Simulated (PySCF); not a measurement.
CH₃Zn, charge +1, singlet, at a GFN2-xTB geometry (such geometries of metal compounds can be far from the true shape).

Here is a job for PySCF.
```python
from pyscf import gto, scf, dft

mol = gto.M(
    atom='''
Zn   -0.34914678   -0.20143649   -0.26629558
C     1.09381840    0.63106679    0.83425947
H     1.59595133   -0.20267503    1.33375943
H     0.57940379    1.30261333    1.52792074
H     1.73613783    1.15675559    0.12163043
''',
    basis='6-31g*',
    charge=1,
    verbose=4,
)

mf = dft.RKS(mol)
mf.xc = 'b3lyp'
mf.kernel()
```

Predict the total energy from B3LYP/6-31G* run with PySCF.

-1818.7119 Eh

What is the computed Mulliken (on the basis functions themselves) charges in atom order (B3LYP/6-31G*)?

Zn1 0.86, C2 -0.67, H3 0.27, H4 0.27, H5 0.27

Give the HOMO-LUMO gap at the level B3LYP/6-31G*.

4.98 eV
